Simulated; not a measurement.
Question: The table gives one normalised radial function P(r) = r R(r) of No2+ in [Rn] 5f14 (r in bohr). Calculated with a radial shooting solver on a logarithmic mesh with Libxc functionals: non-relativistic Kohn-Sham, exchange-only B88, spin-polarised, spherical densities, point nucleus; relativity is left out, which matters for an element this heavy.

| r | P |
|---|---|
| 0.0006608 | 0.0004 |
| 0.0008884 | 0.0008 |
| 0.001194 | 0.0014 |
| 0.001606 | 0.0024 |
| 0.002159 | 0.0042 |
| 0.002903 | 0.0074 |
| 0.003872 | 0.0125 |
| 0.005205 | 0.0210 |
| 0.006998 | 0.0345 |
| 0.009409 | 0.0549 |
| 0.01265 | 0.0831 |
| 0.01701 | 0.1176 |
| 0.02287 | 0.1503 |
| 0.03074 | 0.1631 |
| 0.04133 | 0.1285 |
| 0.05557 | 0.0256 |
| 0.07471 | -0.1246 |
| 0.1005 | -0.2244 |
| 0.134 | -0.1467 |
| 0.1801 | 0.1176 |
| 0.2422 | 0.3131 |
| 0.3256 | 0.1309 |
| 0.4378 | -0.3064 |
| 0.5886 | -0.4374 |
| 0.7913 | 0.0116 |
| 1.064 | 0.6308 |
| 1.43 | 0.9050 |
| 1.923 | 0.7473 |
| 2.586 | 0.4094 |
| 3.476 | 0.1466 |
| 4.674 | 0.0312 |

Which n and l does it have? It may be an empty orbital.

Answer: n = 6, l = 1: the number of nodes gives n - l - 1 = 4, the rise at small r (about r^(l+1)) gives l, and the extent must fit the shell. The curve is that of 6p. 6p: eigenvalue -35.289 eV, 4 radial nodes at r = 0.0586, 0.160, 0.357, 0.787 bohr, <r> = 1.68 bohr, 90 % of the charge inside 2.45 bohr.

Run time: the calculation behind this took 0.49 s of wall time on one thread (processor not recorded).
